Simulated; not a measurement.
Ga VIII, configuration [Ar] 3d6 (the NIST ground configuration).

All-electron calculation, Dirac Kohn-Sham, LDA (Slater exchange, Perdew-Wang correlation), spin-unpolarised, spherical densities, point nucleus; open shells fill j = l - 1/2 first. Program: a radial shooting solver on a logarithmic mesh with Libxc functionals.

Energy parts (eV):
total: -52352.124
kinetic: 53392.407
electron-nucleus: -122783.695
Hartree: 18883.195
exchange-correlation: -1844.030

Orbitals (lengths in bohr, moments of r in powers of bohr; r(max) is where P^2 peaks; r(90%) holds 90 % of the orbital's charge):
| orbital | occ. | eigenvalue (eV) | r(max) | <1/r> | r(90%) | small-component weight |
|---|---|---|---|---|---|---|
| 1s1/2 | 2 | -10361.85 | 0.03183 | 31.25 | 0.0870 | 1.25e-02 |
| 2s1/2 | 2 | -1416.173 | 0.1828 | 6.874 | 0.337 | 2.41e-03 |
| 2p1/2 | 2 | -1272.763 | 0.1445 | 6.839 | 0.309 | 2.40e-03 |
| 2p3/2 | 4 | -1245.182 | 0.1474 | 6.665 | 0.313 | 2.35e-03 |
| 3s1/2 | 2 | -290.9022 | 0.5561 | 2.280 | 0.932 | 5.92e-04 |
| 3p1/2 | 2 | -243.8340 | 0.5485 | 2.177 | 0.964 | 5.52e-04 |
| 3p3/2 | 4 | -239.7485 | 0.5560 | 2.137 | 0.976 | 5.41e-04 |
| 3d3/2 | 4 | -159.8109 | 0.4945 | 1.920 | 1.05 | 4.49e-04 |
| 3d5/2 | 2 | -159.1745 | 0.4967 | 1.910 | 1.05 | 4.46e-04 |

The highest occupied level is 3d5/2 at -159.17 eV. The density falls to 0.001 e/bohr^3 at r = 1.97 bohr. For comparison, the ionisation energy in NIST's Atomic Spectra Database is 170 eV (theoretical). In exact Kohn-Sham theory the highest level is minus the ionisation energy, but local and semilocal functionals leave it too shallow, through self-interaction and a potential that decays too fast; potentials with the right tail come closer. Summed over all electrons, <r^2> = 7.231 bohr^2, which gives a Langevin (diamagnetic) susceptibility term of -5.73 x 10^-6 cm^3/mol.

Beside tabulated values, note that spin-unpolarised runs miss the spin-polarisation part of the exchange energy of open shells.

Time and hardware: the calculation behind this needed 0.07 s of wall time on one thread (processor not recorded).
